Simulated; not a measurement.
Coupled-cluster diagnostics for GaEt2Br (C₄H₁₀BrGa).

Geometry of the singlet (r2SCAN-D4/def2-SVP):

```xyz
16

Ga   -0.1015    0.1246   -0.0628
C     1.6153    0.7568    0.6642
C     1.9696    2.2164    0.3819
H     2.3961    0.0714    0.2835
H     1.5732    0.5623    1.7535
H     2.9342    2.4948    0.8389
H     2.0452    2.4154   -0.6992
H     1.2033    2.9035    0.7744
C    -0.8723   -1.6866   -0.1208
C    -2.3045   -1.7926   -0.6406
H    -0.7828   -2.1026    0.9005
H    -0.1801   -2.2931   -0.7359
H    -2.6535   -2.8391   -0.6570
H    -3.0076   -1.2186   -0.0164
H    -2.3960   -1.3942   -1.6632
Br   -1.4387    1.7817   -1.0012
```

Correlated methods freeze 22 core orbitals; core or outer-core shells of Ga, Br are correlated, in sets that lack core-valence functions.

Task: Estimate the CCSD(T) correlation energy, the shares of MP2 and (T), T1 and the reference's ⟨S²⟩ for: charge 0, singlet, own geometry in def2-SVP; and the rough time on 2 threads of AMD EPYC 7R13 on a shared host and a share (18 GiB) of an NVIDIA H100 80GB HBM3.

Result: 
| state | basis | correlation (eV) | MP2 share (%) | (T) share (%) | T1 | ⟨S²⟩ (pure) | wall time |
| --- | --- | --- | --- | --- | --- | --- | --- |
| charge 0, singlet, own geometry | def2-SVP | -30.081 | 92.6 | 2.9 | 0.009 | 0.00 (0.00) | 16 s |
Customary marks for T1 are 0.02 (closed shells), 0.045 (open shells) and about 0.05 (3d metals). T1 stays under 0.02 throughout.
